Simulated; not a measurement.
Ts I, 117 electrons, occupied as [Rn] 5f14 6d10 7s2 7p5 (a chosen configuration; the ground configuration is not known).

All-electron calculation, scalar-relativistic Kohn-Sham, PBE, spin-polarised, spherical densities, finite nucleus; open shells are filled with parallel spins first (spin-orbit coupling, left out, can overturn this in heavy ions); Fermi nuclear charge, rms radius 6.13 fm (estimated from 0.836 A^(1/3) + 0.57 fm). Program: a radial shooting solver on a logarithmic mesh with Libxc functionals.

Energy parts (hartree):
part                        energy
total                  -52888.6588
kinetic                 73095.8005
electron-nucleus      -143706.9646
Hartree                 18465.9922
exchange-correlation     -743.4870

Orbitals (lengths in bohr, moments of r in powers of bohr; <r^-3> diverges for s and p1/2; r(max) is where P^2 peaks; r(90%) holds 90 % of the orbital's charge):
\begin{tabular}{lrrrrr}
orbital & occ. & eigenvalue (hartree) & r(max) & r(90%) & <r^-3> \\ \hline
1s up & 1 & -7984.772 & 0.004617 & 0.0173 & - \\
1s down & 1 & -7984.771 & 0.004617 & 0.0173 & - \\
2s up & 1 & -1663.792 & 0.03127 & 0.0601 & - \\
2s down & 1 & -1663.792 & 0.03127 & 0.0601 & - \\
2p up & 3 & -1206.181 & 0.02996 & 0.0647 & 144500 \\
2p down & 3 & -1206.181 & 0.02996 & 0.0647 & 144500 \\
3s up & 1 & -451.2060 & 0.09150 & 0.147 & - \\
3s down & 1 & -451.2057 & 0.09150 & 0.147 & - \\
3p up & 3 & -329.9228 & 0.1018 & 0.166 & 38800 \\
3p down & 3 & -329.9226 & 0.1018 & 0.166 & 38800 \\
3d up & 5 & -263.1973 & 0.08482 & 0.159 & 3164 \\
3d down & 5 & -263.1971 & 0.08482 & 0.159 & 3164 \\
4s up & 1 & -132.2382 & 0.2033 & 0.303 & - \\
4s down & 1 & -132.2378 & 0.2033 & 0.303 & - \\
4p up & 3 & -93.08509 & 0.2319 & 0.348 & 11490 \\
4p down & 3 & -93.08477 & 0.2319 & 0.348 & 11490 \\
4d up & 5 & -67.75842 & 0.2351 & 0.367 & 888.9 \\
4d down & 5 & -67.75810 & 0.2351 & 0.367 & 888.9 \\
4f up & 7 & -45.15360 & 0.1973 & 0.358 & 208.5 \\
4f down & 7 & -45.15329 & 0.1973 & 0.358 & 208.5 \\
5s up & 1 & -36.19910 & 0.4031 & 0.582 & - \\
5s down & 1 & -36.19851 & 0.4031 & 0.582 & - \\
5p up & 3 & -23.01562 & 0.4684 & 0.685 & 3398 \\
5p down & 3 & -23.01508 & 0.4684 & 0.685 & 3398 \\
5d up & 5 & -13.62195 & 0.5136 & 0.780 & 236.2 \\
5d down & 5 & -13.62128 & 0.5136 & 0.780 & 236.2 \\
6s up & 1 & -7.57309 & 0.7831 & 1.15 & - \\
6s down & 1 & -7.57158 & 0.7831 & 1.15 & - \\
5f up & 7 & -5.15154 & 0.5554 & 0.930 & 43.09 \\
5f down & 7 & -5.15064 & 0.5554 & 0.930 & 43.10 \\
6p up & 3 & -3.78855 & 0.9539 & 1.45 & 769.7 \\
6p down & 3 & -3.78724 & 0.9539 & 1.45 & 769.7 \\
6d up & 5 & -1.14766 & 1.180 & 1.97 & 37.19 \\
6d down & 5 & -1.14348 & 1.179 & 1.96 & 37.38 \\
7s up & 1 & -0.90908 & 1.676 & 2.68 & - \\
7s down & 1 & -0.89569 & 1.671 & 2.67 & - \\
7p up & 3 & -0.23552 & 2.374 & 4.22 & 78.68 \\
7p down & 2 & -0.21566 & 2.369 & 4.27 & 78.38 \\
\end{tabular}

The highest occupied level is 7p down at -5.868 eV. The electron density at the nucleus is 6.518e+07 e/bohr^3 (large components only).

The calculation behind this took 0.39 s (wall time) on one thread (processor not recorded).
